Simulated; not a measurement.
Relaxation of C2H6F2Si (intended: SMILES C[Si](C)(F)F; all coordinates scaled by 0.85). Method: PBE0/def2-TZVP, restricted as run.

Input:
```yaml
crystal:
  periodic: [false, false, false]
  atoms:
    - { symbol: C, position_ang: [1.226, -0.4936, -0.1486] }
    - { symbol: Si, position_ang: [0.0472, 0.5645, -0.2392] }
    - { symbol: C, position_ang: [-1.2723, -0.0596, 0.383] }
    - { symbol: F, position_ang: [0.4073, 1.7446, 0.4901] }
    - { symbol: F, position_ang: [-0.1861, 0.9035, -1.612] }
    - { symbol: H, position_ang: [0.9888, -1.27, -0.6283] }
    - { symbol: H, position_ang: [2.0101, -0.1227, -0.5183] }
    - { symbol: H, position_ang: [1.3792, -0.7167, 0.7547] }
    - { symbol: H, position_ang: [-1.9728, 0.5691, 0.3292] }
    - { symbol: H, position_ang: [-1.5089, -0.8361, -0.0968] }
    - { symbol: H, position_ang: [-1.1185, -0.2828, 1.2862] }
basis:
  gaussian: { orbitals: def2-TZVP }
hamiltonian:
  xc: pbe0
magnetization:
  spin_polarized: false
relax:
  f_tol: 0.004
  max_steps: 150
  escape_saddle: false
```

Output:

```
[...]
integrals: 0.12 GiB planned
1204 factors; their error is unknown
mean field: 1.04 GiB planned
mean field evaluation 1: about -15458.9616 eV, gradient 9.0e1 eV
mean field evaluation 2: about -15459.8508 eV, gradient 8.2e1 eV
mean field evaluation 4: about -15473.5883 eV, gradient 2.6e0 eV
mean field evaluation 8: about -15473.5940 eV, gradient 1.7e-2 eV
mean field evaluation 16: about -15473.6440 eV, gradient 3.7e-5 eV
mean field -15473.64401028 eV, -568.6459289654 hartree, gradient 3.7e-5 eV, S^2 0.000000; 0 other end points of the search recorded, 0 dependent functions left out
the calculation of the forces begins
reference -15473.64403760 eV, -568.6459299691 hartree; 25, 25 occupied and 172, 172 virtual orbitals, 1204 factors
relax step   1: F+E_penalty+E_count = -15473.64401028 eV  Δ(F+E_penalty+E_count) = +0.000e0 eV  max|allowed force component| = 9.248e0 eV/Å  Δτ_max = 0.0000 Å  (26 SCF iters, accepted)
these checks for a lower state are left out or cut short: starts, cluster_reference, orbital_swaps, neighbouring_geometries, increment
integrals: 0.11 GiB planned
1204 factors; their error is unknown
mean field: 1.02 GiB planned
mean field -15479.02453289 eV, -568.8436595242 hartree, gradient 2.7e-5 eV, S^2 0.000000; 0 other end points of the search recorded, 0 dependent functions left out
the calculation of the forces begins
reference -15479.02456111 eV, -568.8436605612 hartree; 25, 25 occupied and 172, 172 virtual orbitals, 1204 factors
relax step   2: F+E_penalty+E_count = -15479.02453289 eV  Δ(F+E_penalty+E_count) = -5.381e0 eV  max|allowed force component| = 4.468e0 eV/Å  Δτ_max = 0.1958 Å  (33 SCF iters, accepted)
these checks for a lower state are left out or cut short: starts, cluster_reference, orbital_swaps, neighbouring_geometries, increment
integrals: 0.11 GiB planned
1204 factors; their error is unknown
mean field: 1.00 GiB planned
mean field evaluation 32: about -15480.1409 eV, gradient 1.3e-5 eV
mean field -15480.14094086 eV, -568.8846867603 hartree, gradient 1.3e-5 eV, S^2 0.000000; 0 other end points of the search recorded, 0 dependent functions left out
the calculation of the forces begins
reference -15480.14096943 eV, -568.8846878102 hartree; 25, 25 occupied and 172, 172 virtual orbitals, 1204 factors
relax step   3: F+E_penalty+E_count = -15480.14094086 eV  Δ(F+E_penalty+E_count) = -1.116e0 eV  max|allowed force component| = 1.046e0 eV/Å  Δτ_max = 0.2000 Å  (35 SCF iters, accepted)
these checks for a lower state are left out or cut short: starts, cluster_reference, orbital_swaps, neighbouring_geometries, increment
integrals: 0.11 GiB planned
1204 factors; their error is unknown
mean field: 0.99 GiB planned
mean field -15480.28711255 eV, -568.8900584706 hartree, gradient 4.5e-6 eV, S^2 0.000000; 0 other end points of the search recorded, 0 dependent functions left out
the calculation of the forces begins
reference -15480.28714107 eV, -568.8900595187 hartree; 25, 25 occupied and 172, 172 virtual orbitals, 1204 factors
relax step   4: F+E_penalty+E_count = -15480.28711255 eV  Δ(F+E_penalty+E_count) = -1.462e-1 eV  max|allowed force component| = 6.969e-1 eV/Å  Δτ_max = 0.1052 Å  (29 SCF iters, accepted)
these checks for a lower state are left out or cut short: starts, cluster_reference, orbital_swaps, neighbouring_geometries, increment
integrals: 0.11 GiB planned
1204 factors; their error is unknown
mean field: 0.99 GiB planned
mean field -15480.32834228 eV, -568.8915736353 hartree, gradient 1.3e-5 eV, S^2 0.000000; 0 other end points of the search recorded, 0 dependent functions left out
the calculation of the forces begins
reference -15480.32837103 eV, -568.8915746920 hartree; 25, 25 occupied and 172, 172 virtual orbitals, 1204 factors
relax step   5: F+E_penalty+E_count = -15480.32834228 eV  Δ(F+E_penalty+E_count) = -4.123e-2 eV  max|allowed force component| = 3.331e-1 eV/Å  Δτ_max = 0.0534 Å  (29 SCF iters, accepted)
these checks for a lower state are left out or cut short: starts, cluster_reference, orbital_swaps, neighbouring_geometries, increment
integrals: 0.11 GiB planned
1204 factors; their error is unknown
mean field: 0.99 GiB planned
mean field -15480.33223636 eV, -568.8917167401 hartree, gradient 1.4e-5 eV, S^2 0.000000; 0 other end points of the search recorded, 0 dependent functions left out
the calculation of the forces begins
reference -15480.33226510 eV, -568.8917177963 hartree; 25, 25 occupied and 172, 172 virtual orbitals, 1204 factors
relax step   6: F+E_penalty+E_count = -15480.33223636 eV  Δ(F+E_penalty+E_count) = -3.894e-3 eV  max|allowed force component| = 1.320e-2 eV/Å  Δτ_max = 0.0192 Å  (30 SCF iters, accepted)
these checks for a lower state are left out or cut short: starts, cluster_reference, orbital_swaps, neighbouring_geometries, increment
integrals: 0.11 GiB planned
1204 factors; their error is unknown
mean field: 0.99 GiB planned
mean field -15480.33226105 eV, -568.8917176476 hartree, gradient 1.7e-5 eV, S^2 0.000000; 0 other end points of the search recorded, 0 dependent functions left out
the calculation of the forces begins
reference -15480.33228979 eV, -568.8917187038 hartree; 25, 25 occupied and 172, 172 virtual orbitals, 1204 factors
relax step   7: F+E_penalty+E_count = -15480.33226105 eV  Δ(F+E_penalty+E_count) = -2.469e-5 eV  max|allowed force component| = 6.861e-3 eV/Å  Δτ_max = 0.0016 Å  (22 SCF iters, accepted)
these checks for a lower state are left out or cut short: starts, cluster_reference, orbital_swaps, neighbouring_geometries, increment
integrals: 0.11 GiB planned
1204 factors; their error is unknown
mean field: 0.99 GiB planned
mean field evaluation 64: about -15480.3323 eV, gradient 7.9e-5 eV
mean field -15480.33226340 eV, -568.8917177339 hartree, gradient 7.9e-5 eV, S^2 0.000000; 0 other end points of the search recorded, 0 dependent functions left out
the calculation of the forces begins
reference -15480.33229214 eV, -568.8917187901 hartree; 25, 25 occupied and 172, 172 virtual orbitals, 1204 factors
relax step   8: F+E_penalty+E_count = -15480.33226340 eV  Δ(F+E_penalty+E_count) = -2.349e-6 eV  max|allowed force component| = 8.243e-4 eV/Å  Δτ_max = 0.0002 Å  (18 SCF iters, accepted)
integrals: 0.11 GiB planned
1204 factors; their error is unknown
mean field: 0.99 GiB planned
mean field -15480.33226340 eV, -568.8917177339 hartree, gradient 7.9e-5 eV, S^2 0.000000; 1 other end points of the search recorded, 0 dependent functions left out
the calculation of the forces begins
reference -15480.33229214 eV, -568.8917187901 hartree; 25, 25 occupied and 172, 172 virtual orbitals, 1204 factors
Total energy: -15480.33229214 eV, -568.8917187901 hartree
Atom 0 at     1.483323    -0.565813    -0.192338 Å, force    -0.000800     0.000260     0.000120 eV/Å
Atom 1 at     0.049686     0.594719    -0.251963 Å, force    -0.000012    -0.000111     0.000048 eV/Å
Atom 2 at    -1.534082    -0.041678     0.449736 Å, force     0.000824    -0.000027    -0.000224 eV/Å
Atom 3 at     0.446308     1.935995     0.517042 Å, force    -0.000108    -0.000122    -0.000412 eV/Å
Atom 4 at    -0.199257     1.021017    -1.769855 Å, force     0.000116     0.000195     0.000381 eV/Å
Atom 5 at     1.269096    -1.479795    -0.751459 Å, force    -0.000134    -0.000087     0.000121 eV/Å
Atom 6 at     2.369947    -0.100224    -0.628900 Å, force     0.000273     0.000108    -0.000120 eV/Å
Atom 7 at     1.717779    -0.843864     0.837997 Å, force    -0.000156    -0.000117     0.000044 eV/Å
Atom 8 at    -2.318655     0.714200     0.368784 Å, force    -0.000248     0.000201    -0.000010 eV/Å
Atom 9 at    -1.866414    -0.935149    -0.084248 Å, force     0.000132    -0.000133     0.000065 eV/Å
Atom 10 at    -1.417732    -0.299208     1.505205 Å, force     0.000111    -0.000165    -0.000012 eV/Å
Dipole moment:    -0.037441    -0.448133     0.189865 e Å
```

Vibrations at the relaxed geometry, end of the output:

```
Atom 3 at     0.446308     1.935995     0.517042 Å, force    -0.000109    -0.000121    -0.000412 eV/Å
Atom 4 at    -0.199257     1.021017    -1.769855 Å, force     0.000115     0.000196     0.000380 eV/Å
Atom 5 at     1.269096    -1.479796    -0.751459 Å, force    -0.000132    -0.000087     0.000121 eV/Å
Atom 6 at     2.369947    -0.100224    -0.628900 Å, force     0.000272     0.000109    -0.000120 eV/Å
Atom 7 at     1.717779    -0.843864     0.837997 Å, force    -0.000155    -0.000118     0.000042 eV/Å
Atom 8 at    -2.318655     0.714200     0.368784 Å, force    -0.000246     0.000199    -0.000010 eV/Å
Atom 9 at    -1.866414    -0.935149    -0.084248 Å, force     0.000134    -0.000133     0.000065 eV/Å
Atom 10 at    -1.417732    -0.299208     1.505205 Å, force     0.000111    -0.000165    -0.000014 eV/Å
Dipole moment:    -0.037441    -0.448132     0.189865 e Å
Vibrations: 131.04 146.14 190.82 208.92 249.09 321.34 324.41 646.09 698.23 746.62 790.14 804.01 829.42 916.90 953.60 1287.33 1288.63 1439.38 1442.07 1449.48 1452.96 3054.78 3056.22 3139.67 3141.86 3143.18 3143.25 cm⁻¹, zero-point energy 2.169451 eV
```

Outcome: the intended bonds are there; minimum. Bonds are judged by distance (1.2 times the sum of covalent radii, 1.32 for bridging hydrogen, 1.5 where pieces are held stiffly; atoms across a flat four-ring of two O, N, S or halogen bridges, and doubly bridged s-block atoms, are not joined).
